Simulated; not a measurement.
Program: an electronic-structure code.

Input:

```yaml
crystal:
  periodic: [false, false, false]
  atoms:
    - { symbol: Si, position_ang: [0.008905, -0.098461, 0.497757] }
    - { symbol: H, position_ang: [0.081758, 0.213047, 2.058869] }
    - { symbol: O, position_ang: [1.392405, -0.614582, -0.319418] }
    - { symbol: H, position_ang: [2.252705, -0.28813, -0.335777] }
    - { symbol: O, position_ang: [-1.094972, 0.612147, -0.619348] }
    - { symbol: H, position_ang: [-0.689056, 1.298223, -1.185206] }
    - { symbol: O, position_ang: [-0.731204, -1.69871, 0.420672] }
    - { symbol: H, position_ang: [-1.652274, -1.978228, -0.00434] }
magnetization:
  spin_polarized: true
  initial_magnetization: 1
basis:
  gaussian: { orbitals: "6-31G" }
hamiltonian:
  xc: pbe
md:
  timestep: 0.5
  n_steps: 25
  ensemble: nve
  temperature: 2000.0
  initial_velocities: maxwell_boltzmann
  seed: 135223
```

Run as:

```bash
$ dft run input.yaml --threads 1 --pin off --max-ram 2048MiB --backend cpu --events-out ev --progress --plain --runs-dir out
```

Problem. Does this input run?

Solution. The input was rejected before any iteration.

```
Error: a molecule whose nuclei and cores have a total charge of 42 cannot have a net charge of 0 together with 1 unpaired electrons
```

Run time: the PBE/6-31G dynamics run behind this (8 atoms in its input) lasted 0.03 s of wall time on one thread of Arm Neoverse V1. The host was shared with other jobs. The program was a development build.
